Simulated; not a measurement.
Values are calculated unless marked as measured or tabulated.
The lanthanum ion La3+, 54 electrons, occupied as [Xe]. Code: a radial shooting solver on a logarithmic mesh with Libxc functionals. Model: scalar-relativistic Kohn-Sham, BLYP, spin-polarised, spherical densities, point nucleus.

Local quantities along the radius. ELF = 1/(1 + alpha^2) is the electron localisation function; alpha = (tau - tau_W)/tau_unif compares the Pauli kinetic energy density with that of the uniform gas (summed over spins); 4 pi r^2 rho is in e/bohr. tau is taken from the large components.

r (bohr)    ELF    alpha  4 pi r^2 rho
0.001008  0.999  0.02378         2.626
0.001333  0.999  0.02407         4.209
0.001764  0.999  0.02502         6.666
0.002334  0.999  0.02685         10.39
0.003064  0.999  0.02986         15.67
0.004054  0.999  0.03493         23.28
0.005363  0.998  0.04338         33.35
0.007097  0.997  0.05804         45.54
0.009315  0.993  0.08423         58.10
0.01232   0.981   0.1383         69.06
0.01631   0.937   0.2586         74.62
0.02158   0.775   0.5380         72.93
0.02855   0.463    1.078         67.24
0.03747   0.322    1.451         66.45
0.04958   0.469    1.064         77.69
0.0656    0.704   0.6478         94.16
0.0868    0.726   0.6151         96.06
0.1139    0.476    1.049         80.05
0.1507    0.343    1.385         71.70
0.1995    0.629   0.7682         82.57
0.2639    0.755   0.5689         75.60
0.3464    0.416    1.185         43.53
0.4583    0.250    1.731         29.56
0.6064    0.732   0.6056         34.66
0.8024    0.673   0.6971         25.24
1.053     0.298    1.534         12.36
1.394     0.489    1.022         8.134
1.844     0.820   0.4679         5.429
2.44      0.717   0.6281         1.964
3.202     0.254    1.716        0.3444
4.237     0.012    9.132       0.02226
5.606     0.000    110.7     0.0004048

On this mesh the ELF has minima near r = 0.037, 0.15, 0.40, 1.2 bohr, which separate the shells, and maxima near 0.075 (0.75), 0.26 (0.76), 0.69 (0.76), 1.8 (0.82).

Timing: the run behind this took 0.3 s on one thread (processor not recorded).
